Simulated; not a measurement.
Lu I, 71 electrons, occupied as [Xe] 4f14 5d3 (not the ground configuration). Calculated with a radial shooting solver on a logarithmic mesh with Libxc functionals: scalar-relativistic Kohn-Sham, PBE, spin-unpolarised, spherical densities, point nucleus.

X-ray form factor f0, the Fourier transform of the density (f0(0) = 71):

sin(theta)/lambda (1/angstrom),f0 (electrons)
0.05,69.693
0.1,66.915
0.15,63.660
0.2,60.169
0.25,56.602
0.3,53.107
0.4,46.709
0.5,41.269
0.6,36.673
0.8,29.345
1,23.970
1.25,19.491
1.5,16.725
2,13.219

The run behind this needed 0.22 s of wall time on one thread (processor not recorded).
